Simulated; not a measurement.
Reactions of CH9NSSi2 (`NC[SiH2]S[SiH3]`).

Gas-phase electronic energies from the program, PBE0-D4/def2-TZVP geometries. CBS: MP2 limit from def2 TZ/QZ plus the TZ coupled-cluster correction, frozen cores. This one scheme is used for every species. DFT in def2-TZVPP. def2 core potentials past Kr. For Te outer-core shells are correlated without core-valence functions, which leaves a few kJ/mol of doubt a bond. Each species was taken in one conformer, which may not be the lowest.

```csv
reaction,PBE-D4 (eV)
`NC[SiH2]S[SiH3]` → `NC[SiH2]S` + `[SiH2]`,3.18
`NC[SiH2]S[SiH3]` + HCl → `[SiH3]S[SiH2]Cl` + CH₃NH₂,-1.03
`NC[SiH2]S[SiH3]` + `C[BH][AlH2]` → `NC[SiH2][AlH2]` + `CBS[SiH3]`,-0.67
`NC[SiH2]S[SiH3]` + `B[SiH2]N` → `B[SiH2]CN` + `N[SiH2]S[SiH3]`,-0.03
`NC[SiH2]S[SiH3]` + CH₃NH₂ → `CN[SiH2]CN` + `[SiH3]S`,0.31
`NC[SiH2]S[SiH3]` + `OB(O)[TeH]` → `OB(O)[Te][SiH3]` + `NC[SiH2]S`,-0.03
`NC[SiH2]S[SiH3]` + HCl → `NC[SiH2]Cl` + `[SiH3]S`,-0.26
`NC[SiH2]S[SiH3]` + `[NH2][Al]([NH2])[OH]` → `[NH2][Al]([NH2])[O][SiH3]` + `NC[SiH2]S`,-0.33
```

Give the CCSD(T)/CBS values in the same order. (Estimate.)

The calculation gave: 3.10, -1.11, -0.62, -0.07, 0.20, -0.05, -0.34, -0.52 eV.

Largest T1 diagnostic: 0.014, for `[SiH2]`.

Wall times of runs on species here: PBE0-D4/def2-TZVP vibrational analysis (13 runs), 0.9 s to 3.7 min each. They ran on 2 to 4 threads of various AMD EPYC, Arm Neoverse and Intel Xeon processors (where recorded). Some shared hosts; development build.
